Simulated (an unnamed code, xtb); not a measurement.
PBE against PBE0 for GaCl2(OH), multiplicity 1. Each level is taken at its own relaxed geometries (xtb for GFN2-xTB; the unnamed code for the rest; where no basis is named, def2-TZVP; correlated levels with the program's default frozen cores; DFT functionals carry a dispersion term only where D3 is named).

The structure compared is the lowest at PBE0 among those that both levels reach and that pass the checks made (modes over 15 cm⁻¹, clear bonding, no singlet with degenerate open orbitals and, where defined, T1 under 0.022 for singlets or 0.03 for open shells and <S²> within 0.1 of the pure value). Its geometry at PBE0:

```xyz
5

Ga     0.0389     0.3940     0.0612
Cl     2.1630     0.3742     0.0830
Cl    -1.0221     2.1985     0.3271
O     -0.8722    -1.0986    -0.1797
H     -0.3075    -1.8681    -0.2918
```
Charge 0, spin multiplicity 1.

```csv
quantity,GFN2-xTB,PBE,PBE0,MP2
mean Cl–Ga bond (Å),2.079,___,2.117,2.116
mean O–Ga bond (Å),1.749,___,1.765,1.766
mean O–H bond (Å),0.957,___,0.961,0.967
highest mode (cm⁻¹),3612,___,3887,3826
harmonic zero-point energy (kcal/mol),8.81,___,10.24,10.20
```

### Question
Estimate the withheld PBE values from the levels shown.

### Answer

- mean Cl–Ga bond (Å), PBE: 2.135
- mean O–Ga bond (Å), PBE: 1.788
- mean O–H bond (Å), PBE: 0.974
- highest mode (cm⁻¹), PBE: 3712
- harmonic zero-point energy (kcal/mol), PBE: 9.84

PBE − PBE0: mean Cl–Ga bond (Å) +0.018; mean O–Ga bond (Å) +0.023; mean O–H bond (Å) +0.013; highest mode (cm⁻¹) -175; harmonic zero-point energy (kcal/mol) -0.41.

The ab initio and DFT runs are restricted. MP2 started from a stationary point reached with PBE0/def2-TZVP. Only some starts were tried; other isomers or loose complexes may lie lower. Modes are matched by rank, not by symmetry. 

PBE0 is itself an approximate functional, so these are differences between two approximations. Differences are taken before rounding.
Bonds are judged by distance (1.2 times the sum of covalent radii, 1.32 for bridging hydrogen, 1.5 where pieces are held stiffly; atoms across a flat four-ring of two O, N, S or halogen bridges, and doubly bridged s-block atoms, are not joined).
